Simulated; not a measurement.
Total energies of C$_{3}$H$_{4}$SSe, SMILES `CSC#C[SeH]`.

```xyz
9

C    -0.005    1.926   -0.467
S     1.329    0.712   -0.608
C     0.643   -0.631    0.089
C     0.196   -1.655    0.566
Se   -0.397   -3.107    1.466
H    -0.255    2.095    0.578
H    -0.881    1.594   -1.022
H     0.380    2.848   -0.906
H    -1.010   -3.781    0.306
```

Charge 0, multiplicity 1. Correlated methods include outer-core shells of Se, which these sets cover unevenly. Scalar relativity is left out up to krypton. The structure was optimised at the PBE0-D4/def2-TZVP level. It is one conformer, not always the lowest. Basis def2-TZVPP.

RPA on PBE orbitals: Hartree–Fock energy of these orbitals -2913.22192 Eh, correlation -1.46771 Eh (frozen core).

```json
{"functional": "r2SCANh", "energy without D4 (Eh)": "-2916.33139", "D4 term (kJ/mol)": "-5.6"}
{"functional": "CAM-B3LYP", "energy without D4 (Eh)": "-2916.51543", "D4 term (kJ/mol)": "-18.2"}
```

Problem. Give the same for LDA (SPW92), PBE, revPBE, BLYP, r2SCAN, B97M-V, PBE0, B3LYP, r2SCAN0, HSE06 (plane-wave form), BHLYP, LC-ωPBE, ωB97X-V, ωB97M-V, B2PLYP, PBE-QIDH. (Estimate.)

Solution. The calculation gave: 
```csv
functional,energy without D4 (Eh),D4 term (kJ/mol)
LDA (SPW92),-2910.57876,–
PBE,-2915.77063,-20.9
revPBE,-2916.15463,-62.2
BLYP,-2916.44111,-45.9
r2SCAN,-2916.34353,-5.2
B97M-V,-2915.91841,–
PBE0,-2915.88573,-17.8
B3LYP,-2916.50923,-33.9
r2SCAN0,-2916.31466,-6.2
HSE06 (plane-wave form),-2915.87496,-16.6
BHLYP,-2916.35901,-26.4
LC-ωPBE,-2915.91638,–
ωB97X-V,-2916.13192,–
ωB97M-V,-2916.24282,–
B2PLYP,-2915.84368,–
PBE-QIDH,-2915.46172,–
```

B3LYP takes the VWN-RPA correlation (the form of Gaussian; ORCA's B3LYP/G). HSE06 is the plane-wave form, built on full-range PBE exchange. The double hybrids freeze the cores in their second-order part.

LC-ωPBE has ω = 0.4 bohr⁻¹.

Wall-clock times of runs on this molecule (9 atoms): LC-wPBE/def2-TZVPP single point, 2.7 s; PBE0-D4/def2-TZVPP single point, 3.3 s; wB97X-V/def2-TZVPP single point, 8 s; wB97M-V/def2-TZVPP single point, 12 s; PBE0-D4/def2-TZVP relaxation, 37 s; PBE0-D4/def2-TZVP vibrational analysis, 2.4 min. They ran on 4 threads (processor not recorded). The program was a development build.
